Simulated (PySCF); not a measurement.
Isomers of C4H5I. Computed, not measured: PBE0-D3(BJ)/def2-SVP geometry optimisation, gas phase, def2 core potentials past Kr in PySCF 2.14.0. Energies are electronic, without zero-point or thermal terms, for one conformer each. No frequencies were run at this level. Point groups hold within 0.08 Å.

**Question.** Rank from lowest to highest electronic energy at this level (kJ/mol).
A. `[CH2:1]=[C:2]=[CH:3][CH2:4][I:5]` with C2–C3–C4–I5 -109°
B. `I[C@]12C[C@H]1C2`

**Answer.** A (0.0), B (25.0).

As drawn, the lower has cumulated double bonds and a C=C bond outside aromatic rings, which the higher lacks; the higher has a three-membered ring, which the lower lacks.

| SMILES | E (Eh) | E rel (kJ/mol) | dipole (D) | point group | A, B, C (MHz) |
| --- | --- | --- | --- | --- | --- |
| C=C=CCI | -452.78468 | 0.0 | 1.97 | C1 | 11030, 939.1, 899.8 |
| I[C@]12C[C@H]1C2 | -452.77516 | 25.0 | 1.12 | Cs | 8902, 1516, 1396 |

**Question.** As an exercise, what shares would exp(−E/RT) give at 1000 K from these electronic energies alone (no entropy, no degeneracies)?

**Answer.** RT = 8.314 kJ/mol: C=C=CCI 95.3 %, I[C@]12C[C@H]1C2 4.7 %.

Timing: of two timed runs behind this (PBE0-D3(BJ)/def2-SVP geometry optimisation; inputs of 10 atoms), the shorter took 34 s of wall time and the longer 78 s, on one thread of Arm Neoverse N1 or Arm Neoverse V2. The hosts were shared, so the times are rough.
